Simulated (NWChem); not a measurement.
```
               SMILES   formula       geometry optimised at
-  ------------------  --------  --------------------------
A     [GeH3][SiH](O)O  GeSiH6O2         PBE-D3(BJ)/def2-SVP
B  [F][Al]([SH])[CH3]   CH4AlFS               PBE0/def2-SVP
C           FC=C1COC1    C4H5FO  B3LYP/6-31G* (spherical d)
D            CC(Br)=C    C3H5Br               PBE0/def2-SVP
```

Rank by dipole moment, lowest first, as NWChem gives it at MN15-L/6-31G*. Flexible species stand in one conformer each, which need not be the lowest.

C (1.50 D), D (1.77 D), B (2.80 D), A (3.15 D)
